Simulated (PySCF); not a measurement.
Several orderings of computed values.

All species are isolated and taken at one optimised geometry, non-relativistic unless stated. Electronic properties by PySCF.

Dipoles, sizes and rotational constants follow the conformer. The torsions of the flexible species, by atom-mapped SMILES:
- `[CH:1]#[C:2][SiH2:3][C:4](=[CH2:5])[CH:6]=[O:7]`: C2–Si3–C4–C5 0°, Si3–C4–C6–O7 0°
- `[CH2:1]=[C:2]([CH:3]=[O:4])[SiH2:5][SH:6]`: C1–C2–C3–O4 180°, C1–C2–Si5–S6 0°, H–S6–Si5–C2 180°
- `[CH:1]#[C:2][Si@H:3]([F:4])[S:5][SiH2:6][F:7]`: C2–Si3–S5–Si6 66°, Si3–S5–Si6–F7 -59°
- `[CH3:1][CH2:2][O:3]/[CH:4]=[CH:5]/[C:6]([F:7])([F:8])[F:9]`: C1–C2–O3–C4 180°, C2–O3–C4–C5 0°, C4–C5–C6–F7 0°
- `[CH3:1][CH2:2][C@H:3]([CH:4]=[O:5])[C:6]([F:7])([F:8])[F:9]`: C1–C2–C3–C4 -74°, C2–C3–C4–O5 4°, C2–C3–C6–F7 -59°
- `[CH3:1][O:2][C@@H:3]([CH3:4])[CH2:5][C:6](=[O:7])[Cl:8]`: C1–O2–C3–C4 159°, O2–C3–C5–C6 167°, C3–C5–C6–O7 -50°

Problem. Rank by HOMO–LUMO gap, highest first (CAM-B3LYP/def2-SVPD at GFN2-xTB geometries).
A. `C#C[SiH2]C(=C)C=O`
B. `C#C[Si@H](F)S[SiH2]F`
C. `c1ccpcp1`
D. `C#C[C@H]1CC12CC2`
E. `S[SiH2]C(=C)C=O`

Solution. D (9.97 eV), B (9.21 eV), A (8.24 eV), E (7.51 eV), C (7.40 eV).

Problem. Rank by dipole moment, lowest first (CAM-B3LYP/def2-SVPD at GFN2-xTB geometries).
A. `C#C[C@H]1CC12CC2`
B. `C1=CP=CP=C1`
C. `CCO/C=C/C(F)(F)F`
D. `C=C(C=O)[SiH2]S`
E. `O=CC([SiH2]C#C)=C`
F. `C#C[Si@H](F)S[SiH2]F`

Solution. F (0.66 D), A (0.97 D), B (1.36 D), D (2.05 D), E (3.35 D), C (3.95 D).

Problem. By how much do the two ends of that ranking differ?

Solution. By 3.29 D, between `CCO/C=C/C(F)(F)F` and `C#C[Si@H](F)S[SiH2]F`.

Problem. Rank by lowest triplet excitation (Tamm–Dancoff), highest first (TDA CAM-B3LYP/def2-SVPD at GFN2-xTB geometries).
A. `C#C[SiH2]C(=C)C=O`
B. `C1CC21[C@H](C2)C#C`
C. `C#C[Si@H](F)S[SiH2]F`
D. `c1cpcpc1`
E. `CCO/C=C/C(F)(F)F`

Solution. B (5.36 eV), C (4.90 eV), E (4.43 eV), A (3.35 eV), D (2.92 eV).

Problem. By how much do the two ends of that ranking differ?

Solution. By 2.44 eV, between `C#C[C@H]1CC12CC2` and `c1cpcpc1`.

Problem. Rank by smallest rotational constant, highest first (GFN2-xTB).
A. `FC(F)(F)[C@@H](C=O)CC`
B. `c1cpcpc1`
C. `C#C[SiH2]C(=C)C=O`
D. `CO[C@@H](C)CC(Cl)=O`
E. `FC(/C=C/OCC)(F)F`
F. `C#C[Si@H](F)S[SiH2]F`
G. `C#C[C@H]1CC12CC2`

Solution. G (1.661 GHz), B (1.547 GHz), C (1.045 GHz), A (0.983 GHz), F (0.910 GHz), D (0.776 GHz), E (0.625 GHz).

Problem. Rank by HOMO energy, highest first (CAM-B3LYP/def2-SVPD at GFN2-xTB geometries).
A. `C#C[SiH2]C(=C)C=O`
B. `p1cccpc1`
C. `CCO/C=C/C(F)(F)F`
D. `C=C(C=O)[SiH2]S`

Solution. B (-8.42 eV), D (-8.68 eV), C (-8.93 eV), A (-9.21 eV).

Problem. Rank by electronic spatial extent ⟨r²⟩ about the centre of nuclear charge, lowest first (CAM-B3LYP/def2-SVPD at GFN2-xTB geometries).
A. `CCO/C=C/C(F)(F)F`
B. `C=C(C=O)[SiH2]S`
C. `C1CC12C[C@@H]2C#C`
D. `C#C[Si@H](F)S[SiH2]F`
E. `C([SiH2]C(=C)C=O)#C`

Solution. C (780 bohr²), B (1037 bohr²), E (1067 bohr²), D (1327 bohr²), A (1757 bohr²).

Problem. By how much do the two ends of that ranking differ?

Solution. By 977 bohr², between `CCO/C=C/C(F)(F)F` and `C#C[C@H]1CC12CC2`.

Timing: 8 timed runs behind this (inputs of 10 to 17 atoms) took 14 s to 2.2 min of wall time each (median 58 s), on one thread of various Arm Neoverse and Intel Xeon processors (where recorded). Some hosts were shared, so the times are rough.
